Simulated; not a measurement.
# MP2, SCS-MP2 and SOS-MP2 from spin components

System: C$_{4}$H$_{8}$F$_{2}$ (SMILES CCCC(F)F), singlet, geometry from GFN2-xTB. Level: MP2/def2-SVPD. Sums are taken with unrounded values, so a last digit can differ.

Input for the program:
Input:
```yaml
crystal:
  periodic: [false, false, false]
  atoms:
    - {symbol: C, position_ang: [-2.74021234, 0.19807261, 0.22743356]}
    - {symbol: C, position_ang: [-1.29812696, 0.68805762, 0.20320324]}
    - {symbol: C, position_ang: [-0.31526592, -0.48102027, 0.18903765]}
    - {symbol: C, position_ang: [1.12303033, 0.00208902, 0.15190877]}
    - {symbol: F, position_ang: [1.40036975, 0.62135132, -1.02292073]}
    - {symbol: F, position_ang: [1.98651394, -1.04199459, 0.23601452]}
    - {symbol: H, position_ang: [-2.95313130, -0.40732655, -0.65029105]}
    - {symbol: H, position_ang: [-2.92426814, -0.40520141, 1.11347047]}
    - {symbol: H, position_ang: [-3.42593873, 1.04114751, 0.23709798]}
    - {symbol: H, position_ang: [-1.13478191, 1.30304897, -0.68372556]}
    - {symbol: H, position_ang: [-1.10876827, 1.30958602, 1.08148115]}
    - {symbol: H, position_ang: [-0.43791934, -1.09693488, 1.08165090]}
    - {symbol: H, position_ang: [-0.48645811, -1.10724767, -0.68899415]}
    - {symbol: H, position_ang: [1.37276212, 0.70552361, 0.96196682]}
basis:
  gaussian:
    orbitals: def2-SVPD
magnetization: {spin_polarized: false}
correlation: {method: mp2}
```

It gave an SCF energy of -354.763603 Eh, a same-spin correlation energy of -0.244058 Eh and an opposite-spin one of -0.734240 Eh.

Work out the MP2, SCS-MP2 (6/5 and 1/3) and SOS-MP2 (1.3 and 0) correlation and total energies.

MP2: -0.734240 + (-0.244058) = -0.978298 Eh, total -355.741901 Eh, as the program printed. SCS-MP2: 1.2 × (-0.734240) + (-0.244058)/3 = -0.962441 Eh, total -355.726044 Eh. SOS-MP2: 1.3 × (-0.734240) = -0.954513 Eh, total -355.718115 Eh. Opposite spins carry 75 % of the MP2 correlation; same-spin pairs are already kept apart by exchange.
